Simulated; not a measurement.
Db3+, configuration [Rn] 5f14 6d2. All-electron calculation, scalar-relativistic Kohn-Sham, PBE, spin-polarised, spherical densities, finite nucleus; open shells are filled with parallel spins first (spin-orbit coupling, left out, can overturn this in heavy ions); Fermi nuclear charge, rms radius 5.96 fm (estimated from 0.836 A^(1/3) + 0.57 fm). Program: a radial shooting solver on a logarithmic mesh with Libxc functionals.

Local quantities along the radius. ELF = 1/(1 + alpha^2) is the electron localisation function; alpha = (tau - tau_W)/tau_unif compares the Pauli kinetic energy density with that of the uniform gas (summed over spins). tau is taken from the large components.

r (bohr),ELF,alpha
0.0007623,1.000,0.01587
0.001041,1.000,0.01946
0.001411,0.999,0.02474
0.001928,0.999,0.03339
0.002634,0.998,0.04835
0.003599,0.994,0.07666
0.004877,0.982,0.1338
0.006663,0.933,0.2686
0.009103,0.741,0.5907
0.01234,0.428,1.155
0.01685,0.346,1.373
0.02302,0.566,0.8761
0.0312,0.745,0.5847
0.04263,0.647,0.7384
0.05824,0.360,1.332
0.07956,0.521,0.9588
0.1078,0.695,0.6621
0.1473,0.392,1.246
0.2013,0.499,1.003
0.2727,0.704,0.6479
0.3726,0.347,1.373
0.5091,0.515,0.9709
0.6899,0.613,0.7942
0.9425,0.463,1.077
1.288,0.520,0.9604
1.759,0.447,1.112
2.384,0.194,2.037
3.257,0.050,4.348
4.45,0.005,13.97
6.03,0.000,101.7

On this mesh the ELF has minima near r = 0.014, 0.058, 0.17, 0.43, 0.94 bohr, which separate the shells, and maxima near 0.031 (0.75), 0.11 (0.70), 0.27 (0.70), 0.59 (0.64), 1.5 (0.52).

Cost: the calculation behind this took 0.36 s of wall time on one thread (processor not recorded).
